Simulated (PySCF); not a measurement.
oxirane (C₂H₄O), singlet, geometry from GFN2-xTB, with bond 5-1 at 1.6 times its length.

The PySCF input:
```python
from pyscf import gto, scf, dft

mol = gto.Mole()
mol.atom = '''
    C    -0.00144414    0.73000800   -0.35995311
    O    -0.00748305    0.00189188    0.82965293
    C     0.00790651   -0.73164183   -0.35653572
    H     0.91359944    1.26850639   -0.57927564
    H    -1.46989552    1.57278339   -0.73727607
    H    -0.90305435   -1.27117243   -0.58986961
    H     0.92977134   -1.25940866   -0.57336529
'''
mol.basis = 'pcseg-1'
mol.verbose = 4
mol.build()

mf = dft.RKS(mol)
mf.xc = 'lda,vwn'
mf.kernel()
```

**Question.** What does this run give for the total energy, number of basis functions, HOMO energy, nuclear repulsion energy, Mulliken (on the basis functions themselves) charges in atom order, dipole moment?

**Answer.** 
total energy: -152.400989 Ha
number of basis functions: 62
HOMO energy: -6.44 eV
nuclear repulsion energy: 74.3708 Eh
Mulliken (on the basis functions themselves) charges in atom order: C1 -0.12, O2 -0.33, C3 -0.05, H4 0.15, H5 0.07, H6 0.15, H7 0.14
dipole moment: 1.74 D
